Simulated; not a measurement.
Relaxation path of AlGaCl2 (start arrangement: one intended bridge; pre-relaxed with PBE-D3(BJ)/def2-TZVP). Level of theory: frozen-core MP2/def2-TZVP, restricted.

```xyz
4

Al     0.2946     0.0000    -2.3439
Ga    -1.2553     0.0000     0.4245
Cl    -0.7764     0.0000     2.5895
Cl     1.7371     0.0000    -0.6702
```
Charge 0, spin multiplicity 1.

Energy above the end point at the optimiser's evaluations (trial steps that it rejected included):

```
evaluation | kcal/mol
        1 | ############################## 0.53
        2 | ####### 0.13
        3 | #### 0.07
        4 | ### 0.05
        5 | ### 0.06
        6 | ## 0.03
        7 | # 0.02
        8 |  0.00
        9 |  0.00
       10 |  0.00
```

Distances along the way (Å):

```csv
evaluation,Ga2–Cl4,Al1–Ga2
1,3.19,3.17
2,3.33,3.44
4,3.38,3.52
6,3.40,3.55
8,3.37,3.59
10,3.34,3.62
```

Outcome: it ends as a complex of AlCl + ClGa (closest contact Ga2···Cl4 3.3 Å); minimum of the loosely bound pieces (Cs). Distances between the pieces and their soft modes are only loosely converged. Another start of this set ends 9.80 kcal/mol lower at this level ([Al]1<-[Cl][Ga]<-[Cl]1; C2v).
